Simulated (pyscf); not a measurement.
F–CH(F)–O–SiH₃, singlet

Gas-phase minimum from PySCF at ωB97X-D3(BJ)/def2-SVP, one conformer. 

```xyz
9

F     -2.3150    -0.0117     0.3208
C     -1.2743    -0.8751     0.2731
F     -0.1510    -0.1326     0.4711
O     -1.2211    -1.4980    -0.9203
Si    -0.6879    -0.7739    -2.3633
H     -1.3732    -1.6043     1.0935
H     -1.3203    -1.5693    -3.4429
H      0.7924    -0.8632    -2.4550
H     -1.1258     0.6451    -2.4154
```

Bonded distances (Å): F1–C2 1.353, C2–F3 1.361, C2–O4 1.347, C2–H6 1.102, O4–Si5 1.700, Si5–H7 1.483, Si5–H8 1.486, Si5–H9 1.486. Bond angles (°): F1–C2–F3 106.4, F1–C2–O4 110.9, F1–C2–H6 109.1, F3–C2–O4 110.4, F3–C2–H6 109.1, O4–C2–H6 110.9, C2–O4–Si5 124.6, O4–Si5–H7 104.8, O4–Si5–H8 109.8, O4–Si5–H9 110.1, H7–Si5–H8 110.3, H7–Si5–H9 111.2, H8–Si5–H9 110.4.

Properties at ωB97X-D3(BJ)/def2-SVP:

```yaml
harmonic_wavenumbers_unscaled: 68, 107, 157, 504, 527, 663, 726, 753, 815, 961, 974, 981, 1126, 1149, 1291, 1397, 1424, 2291, 2294, 2310, 3159 cm⁻¹
zero_point_energy: 33.9 kcal/mol
rotational_symmetry_number: 1
Entropy of this conformer at 298 K and 1 atm, rigid rotor and harmonic oscillator, modes under 100 cm⁻¹ raised to 100: 327.1 J/(mol K)
dipole_moment: 1.00 D
```

Single-point totals, which compare only within one level:

```json
[
 {"level": "ωB97X-D3(BJ)/def2-TZVP", "total energy (hartree)": "-605.16835"},
 {"level": "PBE/def2-TZVP", "total energy (hartree)": "-604.62684"},
 {"level": "r²SCAN/def2-TZVP", "total energy (hartree)": "-604.93274"},
 {"level": "B3LYP-D3(BJ)/def2-TZVP", "total energy (hartree)": "-605.13417"},
 {"level": "PBE0-D3(BJ)/def2-TZVP", "total energy (hartree)": "-604.66401"},
 {"level": "M06-2X/def2-TZVP", "total energy (hartree)": "-604.96600"},
 {"level": "ωB97M-D3(BJ)/def2-TZVP", "total energy (hartree)": "-605.20096"}
]
```

Soft torsions are taken as harmonic, which can shift the entropy by several J/(mol K).
